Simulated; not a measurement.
Basis sets compared for the cluster C22⁺. The state is a doublet with charge 1. Geometry r2SCAN-D4/def2-SVP. The program on 2 threads of AMD EPYC 7R13 on a shared host and a share (18 GiB) of an NVIDIA H100 80GB HBM3; times are rough, and most runs start from earlier orbitals.

```xyz
22

C    -1.6358    3.4969   -0.9413
C     0.3533    0.8534   -0.3096
C    -0.0926    1.9563   -2.5662
C     0.8658   -1.5547    0.5485
C    -0.8232    2.8515   -1.7641
C     1.4165   -2.0444   -1.8060
C     0.3292    1.0278   -3.5024
C    -2.0247    2.1657    2.3671
C     0.6098   -0.2530    0.2009
C     1.2188   -1.2345   -2.7365
C    -2.1930    3.5499    0.2262
C     1.3588   -4.0419    1.2681
C    -0.8217   -0.0112    2.9732
C    -0.1138   -0.9993    2.6737
C     0.8802   -3.3030    2.2293
C     0.8206   -0.1233   -3.3640
C    -2.2215    3.0197    1.3953
C     1.3585   -2.5083   -0.4890
C    -1.4803    1.1314    2.8607
C     0.5551   -1.9747    1.9218
C     0.0326    1.7919   -1.1995
C     1.6073   -3.7958    0.0139
```

Single mean-field runs in def2-TZVP are fitted with def2-universal-jkfit. At PBE-D4/def2-SVP, PBE-D4/def2-TZVP, PBE0-D4/def2-SVP, PBE0-D4/def2-TZVP the charge 1 doublet is spin-contaminated (final ⟨S²⟩ up to 1.01, 0.75 for a pure state). The structure comes from a short search, and lower isomers may exist.

| level | functions | energy (Eh) | HOMO (eV) | LUMO (eV) | wall time |
| --- | --- | --- | --- | --- | --- |
| PBE-D4/def2-SVP | 308 | -835.7486 | -9.56 | -8.69 | 4.8 s |
| PBE0-D4/def2-SVP | 308 | -835.6995 | -10.35 | -8.15 | 5.5 s |

Problem. Estimate the rows for PBE-D4/def2-TZVP (with forces), PBE0-D4/def2-TZVP.

Solution. 
```
                         level  functions  energy (Eh)  HOMO (eV)  LUMO (eV)  wall time
PBE-D4/def2-TZVP (with forces)        682    -836.6278      -9.52      -8.64        7 s
             PBE0-D4/def2-TZVP        682    -836.5776     -10.26      -8.05      8.6 s
```
